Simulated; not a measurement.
Species: Sm3+. Configuration: [Kr] 4d10 4f5.25 5s1.75 5p6 (fractional occupations, a model configuration). All-electron calculation, scalar-relativistic Kohn-Sham, r2SCAN, spin-polarised, spherical densities, finite nucleus; open shells are filled with parallel spins first (spin-orbit coupling, left out, can overturn this in heavy ions); meta-GGA in the generalised Kohn-Sham scheme; Fermi nuclear charge, rms radius 5.0819 fm. Program: a radial shooting solver on a logarithmic mesh with Libxc functionals.

Normalised radial functions P(r) = r R(r), r in bohr:

```
   r/bohr * 5p up (the largest magnitude, 0.913, reaches the edge; | marks zero)
 0.001231                             *
 0.001628                             *
 0.002155                             *
 0.002828                             *
 0.003742                             *
 0.004951                             *
 0.006499                             |*
 0.008599                             |*
  0.01138                             | *
  0.01505                             | *
  0.01976                             |  *
  0.02614                             |    *
  0.03459                             |     *
  0.04577                             |      *
  0.06008                             |     *
  0.07949                             |   *
   0.1052                            *|
   0.1392                      *      |
   0.1827                   *         |
   0.2417                       *     |
   0.3198                             |   *
   0.4197                             |            *
   0.5554                             |            *
   0.7348                             *
   0.9722            *                |
    1.276  *                          |
    1.689    *                        |
    2.234              *              |
    2.956                       *     |
     3.88                           * |
    5.134                             *
```

5p up: eigenvalue -51.539 eV, 3 radial nodes at r = 0.0984, 0.290, 0.732 bohr, <r> = 1.57 bohr, 90 % of the charge inside 2.27 bohr.

Timing: the run behind this took 0.21 s on one thread (processor not recorded).
